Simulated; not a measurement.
`F[SiH](F)[SiH](Cl)Cl` + `C=C=N` → `C=C=N[SiH](F)F` + `Cl[SiH2]Cl` at 500 K and 1 bar (cleavage of the Si–Si bond).

Isolated molecules relaxed with PBE0-D4/def2-TZVP; ΔE leaves out vibrations. CCSD(T)/CBS adds triple-zeta CCSD(T) − MP2 to the extrapolated MP2 energy (def2 sets, frozen cores). This one scheme is used for every species. Each species was taken in one conformer, which may not be the lowest.

```tsv
species	CCSD(T)/CBS energy (Eh)	H − E (kJ/mol)	S (J/(mol·K))
`F[SiH](F)[SiH](Cl)Cl`	-1698.73569	124.1	467.8
`C=C=N`	-132.55079	140.3	282.8
`C=C=N[SiH](F)F`	-621.39174	177.4	417.3
`Cl[SiH2]Cl`	-1209.93203	81.5	323.4
```

H − E and S are ideal-gas, rigid-rotor, harmonic terms from PBE0-D4/def2-TZVP, for one conformer and one mirror image of each species. 1 Eh = 2625.50 kJ/mol, R = 8.31446 J/(mol·K).

By hand: ΔE, ΔH, ΔS and ΔG.

ΔE = (-621.39174) + (-1209.93203) − (-1698.73569) − (-132.55079) = -0.03729 Eh = -97.9 kJ/mol. Δ(H − E) = 177.4 + 81.5 − 124.1 − 140.3 = -5.5, so ΔH = -103.4 kJ/mol. ΔS = 417.3 + 323.4 − 467.8 − 282.8 = -9.9 J/(mol·K). ΔG = -103.4 − 500 × (-9.9)/1000 = -98.5 kJ/mol.

By hand: the equilibrium constant, and the temperature at which ΔG would vanish if ΔH and ΔS stayed fixed.

log₁₀ K = −ΔG/(RT ln 10) = 10.3. ΔG = 0 at ΔH/ΔS = 10444 K, far beyond where these terms or the molecules hold.

The number of gas molecules stays the same, so ΔS is small and ΔH decides. A doubt of 5 kJ/mol in ΔE shifts log₁₀ K by 0.5 here. Other conformers and mirror images would add mixing entropy, several J/(mol·K) or more a flexible species. Modes under 60 cm⁻¹, often nearly free rotors, make the harmonic entropy too high. These are equilibria of isolated gas molecules and say nothing of rates. Largest T1 diagnostic: 0.015 (customary marks: 0.02 for closed shells, 0.045 for open ones).

Wall-clock times of runs on species here (5 to 9 atoms): PBE0-D4/def2-TZVP relaxation (4 runs), 7.5 to 43 s each; PBE0-D4/def2-TZVP vibrational analysis (4 runs), 15 s to 1.7 min each. They ran on 2 to 4 threads of various Arm Neoverse and Intel Xeon processors (where recorded). Some hosts were shared, and the program was a development build.
